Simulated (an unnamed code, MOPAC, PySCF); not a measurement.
Pair of molecules: hydrogen isocyanide (SMILES [C-]#[NH+]) (first 3 atoms) with hydrogen isocyanide (SMILES [C-]#[NH+]); geometry from B3LYP-D3(BJ)/def2-TZVP.
(charge 0, multiplicity 1):
| atom | x (Å) | y (Å) | z (Å) |
|---|---|---|---|
| C | -0.2166 | 0.3936 | -1.1305 |
| N | -0.1158 | 0.3302 | 0.0263 |
| H | -0.0279 | 0.2747 | 1.0361 |
| C | 0.1490 | 0.1636 | 3.0787 |
| N | 0.2492 | 0.1013 | 4.2313 |
| H | 0.3356 | 0.0476 | 5.2247 |

Counterpoise-corrected where a basis set is named; no monomer relaxation. Rows marked so take none.

Frozen-core correlation. CBS: X⁻³ extrapolation of the correlation energy, Hartree–Fock from the larger set. Rows in 3-21G, 6-31G* carry no dispersion term and start afresh at each structure (6-31G* with six Cartesian d functions). MP2/6-31G* freezes PySCF's default core. The state reached by PM6 isn't checked.

Programs: unnamed code (Gaussian basis) for Hartree–Fock, density functionals and correlated methods; MOPAC for PM6 (differences of heats of formation); PySCF for 3-21G rows, 6-31G* rows, the dispersion terms.

Other levels give for the interaction energy: PBE/def2-TZVPPD -332.2; B3LYP/def2-TZVPPD -293.8; B3LYP-D3(BJ)/def2-TZVPPD -336.9; wB97M-V/def2-TZVPPD -305.7; MP2/CBS(aug-cc-pVTZ, aug-cc-pVQZ) + ΔCCSD(T)/aug-cc-pVTZ -326.0 meV.

**Question.** What do these common cheap choices give for the same quantity: PM6, HF/6-31G*, HF/6-31G* (no counterpoise), BP86/6-31G* (no counterpoise), B3LYP/3-21G (no counterpoise), B3LYP/6-31G* (no counterpoise), M06-2X/6-31G* (no counterpoise), MP2/6-31G*?…

**Answer.** PM6 -150.5; HF/6-31G* -219.9; HF/6-31G* (no counterpoise) -275.0; BP86/6-31G* (no counterpoise) -395.1; B3LYP/3-21G (no counterpoise) -536.1; B3LYP/6-31G* (no counterpoise) -399.2; M06-2X/6-31G* (no counterpoise) -384.6; MP2/6-31G* -322.1 meV. They span -536.1 to -150.5 meV.

The unnamed code is a first-principles code.
